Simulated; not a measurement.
Reactions of C2H10Si2 (`[SiH3]CC[SiH3]`).

Isolated molecules relaxed with PBE0-D4/def2-TZVP; ΔE leaves out vibrations. CCSD(T)/CBS is the MP2 limit (def2-TZVPP, def2-QZVPP) plus CCSD(T) − MP2 in def2-TZVPP, frozen cores. This one scheme is used for every species. DFT in def2-TZVPP. B3LYP here is the variant with VWN-RPA as its local correlation; programs differ in this. def2 core potentials past Kr. For As, Br, In outer-core shells are correlated without core-valence functions, which leaves a few kJ/mol of doubt a bond. Scalar relativity is left out up to krypton. One conformer a species, not always the lowest.

```
                                                                        reaction  CCSD(T)/CBS(def2) (kcal/mol)
                 `[SiH3]CC[SiH3]` + `N=C(O)CO` → `OC/C(O)=N\[SiH3]` + `CC[SiH3]`                         -13.5
                      `[SiH3]CC[SiH3]` + `O[AsH2]` → `O[AsH][SiH3]` + `CC[SiH3]`                          -7.5
`[SiH3]CC[SiH3]` + `[OH][Al]([SH])[SH]` → `[SiH3][O][Al]([SH])[SH]` + `CC[SiH3]`                             ?
                       `[SiH3]CC[SiH3]` + `FCCCl` → `FC([SiH3])CCl` + `CC[SiH3]`                           4.1
                       `[SiH3]CC[SiH3]` + `NC(N)S` → `NC(S)N[SiH3]` + `CC[SiH3]`                         -13.7
 `[SiH3]CC[SiH3]` + `O[SiH](Br)O[SiH3]` → `[SiH3]O[SiH](Br)O[SiH3]` + `CC[SiH3]`                         -27.2
           `[SiH3]CC[SiH3]` + `BrC1B[SiH2]1` → `[SiH3]C1B[SiH2]1` + `[SiH3]CCBr`                             ?
`[SiH3]CC[SiH3]` + `[OH][In]([SH])[Br]` → `[SiH3][O][In]([SH])[Br]` + `CC[SiH3]`                         -26.4
                                    `[SiH3]CC[SiH3]` + HBr → `[SiH3]CCBr` + SiH₄                           8.7
                       `[SiH3]CC[SiH3]` + `OB(O)O` → `OB(O)OC[SiH3]` + `C[SiH3]`                             ?
```

(1) Fill in the missing values. (Best estimate.)

Largest T1 diagnostic: 0.014, for `[SiH3]C1B[SiH2]1`.

Answers

(1) Computed: `[SiH3]CC[SiH3]` + `[OH][Al]([SH])[SH]` → `[SiH3][O][Al]([SH])[SH]` + `CC[SiH3]`: -28.3 kcal/mol; `[SiH3]CC[SiH3]` + `BrC1B[SiH2]1` → `[SiH3]C1B[SiH2]1` + `[SiH3]CCBr`: -10.4 kcal/mol; `[SiH3]CC[SiH3]` + `OB(O)O` → `OB(O)OC[SiH3]` + `C[SiH3]`: +16.4 kcal/mol.

Wall times of runs on species here (2 to 14 atoms): PBE0-D4/def2-TZVPP single point (24 runs), 0.45 to 8.5 s each on 2 to 4 threads, plus one NVIDIA H100 GPU for 3 of the runs; MP2/def2-QZVPP single point (18 runs), 3 to 60 s each on 2 to 4 threads, plus one NVIDIA H100 GPU for 4 of the runs; PBE0-D4/def2-TZVP relaxation (24 runs), 2 s to 4.5 min each on 2 to 4 threads, plus one NVIDIA H100 GPU for 5 of the runs; PBE0-D4/def2-TZVP vibrational analysis (14 runs), 3.5 s to 5.2 min each on 2 to 4 threads. They ran on various AMD EPYC and Arm Neoverse processors (where recorded). Some hosts and some GPUs were shared with other jobs. The program was a development build.
